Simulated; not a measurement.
Values are calculated unless marked as measured or tabulated.
Isoelectronic series with 29 electrons, each ion in its NIST ground configuration. Code: a radial shooting solver on a logarithmic mesh with Libxc functionals. Model: scalar-relativistic Kohn-Sham, BLYP, spin-polarised, spherical densities, point nucleus; open shells are filled with parallel spins first (spin-orbit coupling, left out, can overturn this in heavy ions). Total energies (hartree) and orbital eigenvalues (eV) (* marks an orbital that is empty in some or all of the ions):

ion,configuration,E (hartree),4s down*,3d down,4s up
Cu,[Ar] 3d10 4s1,-1655.21525,-4.2669,-4.8793,-4.9241
Se5+,[Ar] 3d10 4s1,-2424.05458,-75.0685,-121.3562,-76.5964
Ru15+,[Ar] 3d10 4s1,-4450.26314,-364.7320,-610.9338,-367.6231
In20+,[Ar] 3d10 4s1,-5713.64863,-579.5122,-973.1520,-583.0894
Xe25+,[Ar] 3d10 4s1,-7149.68701,-841.5972,-1412.492,-845.8687
Pr30+,[Ar] 3d10 4s1,-8763.8810,-1152.180,-1928.858,-1157.152
Gd35+,[Ar] 3d10 4s1,-10562.7709,-1512.842,-2522.387,-1518.521
Tm40+,[Ar] 3d10 4s1,-12554.1126,-1925.565,-3193.355,-1931.954
W45+,[Ar] 3d10 4s1,-14747.1271,-2392.776,-3942.140,-2399.877
Au50+,[Ar] 3d10 4s1,-17152.8461,-2917.442,-4769.202,-2925.255
Po55+,[Ar] 3d10 4s1,-19784.5953,-3503.196,-5675.067,-3511.720
Ac60+,[Ar] 3d10 4s1,-22658.6858,-4154.529,-6660.321,-4163.761
Pu65+,[Ar] 3d10 4s1,-25795.4347,-4877.071,-7725.595,-4887.006
Es70+,[Ar] 3d10 4s1,-29220.7285,-5678.013,-8871.560,-5688.643
Rf75+,[Ar] 3d10 4s1,-32968.5373,-6566.785,-10098.90,-6578.101
Mt80+,[Ar] 3d10 4s1,-37085.2046,-7556.192,-11408.30,-7568.182

Run times: 16 timed runs behind this needed 0.23 to 0.31 s of wall time each (median 0.26 s), on one thread (processor not recorded).
